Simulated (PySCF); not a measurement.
Ligand exchange on a metal centre used in film growth or etching (Zr OCH3-H). All species are isolated molecules in the gas phase. One relaxed conformer stands for each flexible species; it need not be the lowest.

Quantity: redistribution energy (mixed species minus the weighted end members), in kcal/mol.

A: 2 of 4 OCH3 replaced by H: [Zr(OCH3)2(H)2]
B: 1 of 4 OCH3 replaced by H: [Zr(OCH3)3(H)]
C: 3 of 4 OCH3 replaced by H: [Zr(OCH3)(H)3]

Q: Order them by redistribution energy (mixed species minus the weighted end members) (lowest first) at the level B3LYP/6-31G* (LANL2DZ on Zr) // BP86-D3(BJ)/def2-SVP (PySCF).

A: A (-11.1 kcal/mol), B (-9.34 kcal/mol), C (-7.72 kcal/mol)
